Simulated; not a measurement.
A set of 12 reactions (hydrogenolysis), with CCSD(T)/CBS values in kJ/mol:

```json
{"reaction": "`CC[SiH](F)I` + H₂ → `CC[SiH2]F` + HI", "ΔE": "79.5"}
{"reaction": "`O[SiH2][SiH2]CCl` + H₂ → `C[SiH2][SiH2]O` + HCl", "ΔE": "-94.4"}
{"reaction": "`[OH][Ge][OH]` + H₂ → `[OH][GeH]` + H₂O", "ΔE": "84.9"}
{"reaction": "`C=C([SiH3])[NH][AlH2]` + H₂ → `C=C[SiH3]` + `[NH2][AlH2]`", "ΔE": "-67.0"}
{"reaction": "`C[SiH]1N=C1N` + H₂ → `C[SiH]1C=N1` + NH₃", "ΔE": "-15.0"}
{"reaction": "`C#COC(=O)OC` + H₂ → `C#COC=O` + CH₃OH", "ΔE": "-8.8"}
{"reaction": "`C[Si](N)(Cl)Cl` + H₂ → `N[SiH](Cl)Cl` + CH₄", "ΔE": "-11.8"}
{"reaction": "`[CH3][Ge]([NH2])([OH])[F]` + H₂ → `[CH3][GeH]([OH])[F]` + NH₃", "ΔE": "4.7"}
{"reaction": "`CO[C]1=[CH][GeH2]1` + H₂ → `[CH]1=[CH][GeH2]1` + CH₃OH", "ΔE": "-62.4"}
{"reaction": "`C=C[Si@@H](O)[Si@@H](O)F` + H₂ → `C=C[SiH2]O` + `O[SiH2]F`", "ΔE": "-36.2"}
{"reaction": "`CCC(C)C(C)C` + H₂ → `CC(C)C(C)C` + CH₄", "ΔE": "-70.0"}
{"reaction": "`ClB1C[SiH]1[GeH3]` + H₂ → `ClB1C[SiH2]1` + GeH₄", "ΔE": "8.9"}
```

Gas-phase electronic energies from the program, PBE0-D4/def2-TZVP geometries. CCSD(T)/CBS is the MP2 limit (def2-TZVPP, def2-QZVPP) plus CCSD(T) − MP2 in def2-TZVPP, frozen cores. This one scheme is used for every species. DFT in def2-TZVPP. B3LYP here is the variant with VWN-RPA as its local correlation; programs differ in this. Elements past krypton have def2 core potentials. For Ge, I outer-core shells are correlated without core-valence functions, which leaves a few kJ/mol of doubt a bond. Scalar relativity is left out up to krypton. One conformer a species, not always the lowest.

**Question.** Give the mean, mean absolute and largest difference (level minus CCSD(T)/CBS, kJ/mol) for: r2SCAN-D4, PBE0-D4, B3LYP-D4, ωB97M-V, PBE, r2SCAN, PBE0, B3LYP, SCS-MP2/def2-TZVPP, HF/def2-QZVPP, MP2/def2-QZVPP, SCS-MP2/def2-QZVPP, HF/CBS(def2), CCSD/CBS(def2). (An estimate is asked.)

**Answer.** The calculation gave: 
```
             level   mean  mean absolute  largest
         r2SCAN-D4    6.4            7.2     18.2
           PBE0-D4    3.5            6.0     15.2
          B3LYP-D4    2.5            5.9     12.7
           ωB97M-V    0.4            3.7     -7.1
               PBE    1.8            7.2     16.3
            r2SCAN    4.6            6.4     16.9
              PBE0   -2.3            6.0     11.5
             B3LYP   -7.8            9.3    -19.5
SCS-MP2/def2-TZVPP   -1.8            3.6    -11.0
     HF/def2-QZVPP  -21.4           21.4    -34.7
    MP2/def2-QZVPP    4.9            5.4     10.4
SCS-MP2/def2-QZVPP   -1.1            2.7     -9.0
      HF/CBS(def2)  -21.4           21.4    -34.8
    CCSD/CBS(def2)   -5.1            5.1     -7.6
```

The largest T1 diagnostic in the set is 0.016, for `C#COC=O` (customary mark 0.02).

CCSD(T)/CBS is a level of theory with its own doubt, and the functionals carry their triple-zeta basis error, so these figures describe this set and don't rank the functionals.

Wall times of runs on species here (2 to 23 atoms): PBE0-D4/def2-TZVPP single point (34 runs), 0.05 to 12 s each on 2 to 4 threads, plus one NVIDIA H100 GPU for 3 of the runs; r2SCAN-D4/def2-TZVPP single point (34 runs), 0.2 to 10 s each on 2 to 4 threads, plus one NVIDIA H100 GPU for 3 of the runs; CCSD(T)/def2-QZVPP single point (12 runs), 0.15 to 87 s each on 2 threads, plus one NVIDIA H100 GPU for 3 of the runs; wB97M-V/def2-TZVPP single point (34 runs), 0.15 to 23 s each on 2 to 4 threads, plus one NVIDIA H100 GPU for 3 of the runs; CCSD(T)/def2-TZVPP single point (34 runs), 0.1 s to 4.5 min each on 2 to 4 threads, plus one NVIDIA H100 GPU for 7 of the runs; PBE0-D4/def2-TZVP vibrational analysis (24 runs), 0.15 s to 4 min each on 2 to 4 threads, plus one NVIDIA H100 GPU for one of the runs. They ran on various AMD EPYC, Arm Neoverse and Intel Xeon processors (where recorded). Some hosts and some GPUs were shared, so the times are rough. The program was a development build.
